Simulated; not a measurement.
Reaction (ligand exchange at a B–C bond): `CBC` + ethanol → `CBOCC` + CH₄

Computed with an electronic-structure code on PBE0-D4/def2-TZVP structures; ΔE is electronic, products minus reactants. CBS: MP2 limit from def2 TZ/QZ plus the TZ coupled-cluster correction, frozen cores. This one scheme is used for every species. DFT in def2-TZVPP. B3LYP here is the variant with VWN-RPA as its local correlation; programs differ in this. Each species was taken in one conformer, which may not be the lowest.

| level | ΔE (kJ/mol) |
| --- | --- |
| B3LYP-D4 | -158.0 |
| r2SCAN0-D4 | -153.0 |
| PBE0 | -148.0 |
| BHLYP | -156.2 |
| LC-ωPBE | -149.6 |
| CCSD/def2-SVP | -171.5 |
| HF/def2-TZVPP | -154.8 |
| CCSD/def2-TZVPP | -154.6 |

Problem. What does CCSD(T)/CBS give? (An estimate is asked.)

Solution. Computed: -153.9 kJ/mol. The listed levels differ from it by -4.1, 0.9, 5.9, -2.3, 4.3, -17.6, -0.9, -0.7 kJ/mol.

Largest T1 diagnostic among the species: 0.012.

At CCSD(T), def2-SVP lies −20.4 kJ/mol from the extrapolated value and def2-TZVPP −2.5 kJ/mol. Leaving LDA and LC-ωPBE aside and taking each functional with its dispersion term where it has one, the values, not all of them listed here, spread over 10.6 kJ/mol, from CAM-B3LYP-D4 to revPBE-D4. LDA lies −6.6 kJ/mol from PBE without D4.

CCSD(T)/CBS has its own doubt, a few kJ/mol and more with outer-core shells, so smaller differences from it don't rank the levels.

Wall-clock times of runs on species here (5 to 14 atoms): CCSD(T)/def2-SVP single point (4 runs), 0.2 to 13 s each; PBE0-D4/def2-TZVPP single point (4 runs), 0.25 to 4.7 s each; r2SCAN0-D4/def2-TZVPP single point (4 runs), 0.5 to 7.5 s each; PBE0-D4/def2-TZVP vibrational analysis (4 runs), 1.7 s to 5 min each. They ran on 2 to 4 threads (processor not recorded). The program was a development build.
